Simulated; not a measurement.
All-electron atom: U IV in [Rn] 5f1.5 6d1.5 (fractional occupations, a model configuration). All-electron calculation, scalar-relativistic Kohn-Sham, BLYP, spin-polarised, spherical densities, finite nucleus; open shells are filled with parallel spins first (spin-orbit coupling, left out, can overturn this in heavy ions); Fermi nuclear charge, rms radius 5.8571 fm. Program: a radial shooting solver on a logarithmic mesh with Libxc functionals.

Normalised radial functions P(r) = r R(r), r in bohr:

```
   r/bohr * 5d down, o 6s up, + 6s down (the largest magnitude, 1.25, reaches the edge; | marks zero, & curves that meet)
 0.001004                             *&
 0.001361                             * &
 0.001845                             * &
   0.0025                             * &
 0.003388                             *  &
 0.004592                             *  &
 0.006273                             *  &
 0.008502                             * &
  0.01152                             *&
  0.01562                             &*
  0.02116                           & |*
  0.02868                         &   |  *
  0.03887                         &   |    *
  0.05268                           & |      *
   0.0714                             | &       *
  0.09676                             |     &   *
   0.1311                             |    &
   0.1777                        *  & |
   0.2409               *     &       |
   0.3264                *        &   |
   0.4424                             | *      &
   0.5996                             |          &        *
   0.8191                          &  |                          *
     1.11          &                  |                   *
    1.505        &                    |        *
    2.039                 &           | *
    2.763                         &   *
    3.745                            &*
    5.076                             &
    6.879                             &
```

5d down: eigenvalue -128.15 eV, 2 radial nodes at r = 0.156, 0.427 bohr, <r> = 0.877 bohr, 90 % of the charge inside 1.28 bohr. 6s up: eigenvalue -75.527 eV, 5 radial nodes at r = 0.0154, 0.0633, 0.163, 0.358, 0.778 bohr, <r> = 1.44 bohr, 90 % of the charge inside 2.04 bohr. 6s down: eigenvalue -74.280 eV, 5 radial nodes at r = 0.0154, 0.0633, 0.163, 0.358, 0.777 bohr, <r> = 1.44 bohr, 90 % of the charge inside 2.04 bohr.

Timing: the calculation behind this took 0.31 s of wall time on one thread (processor not recorded).
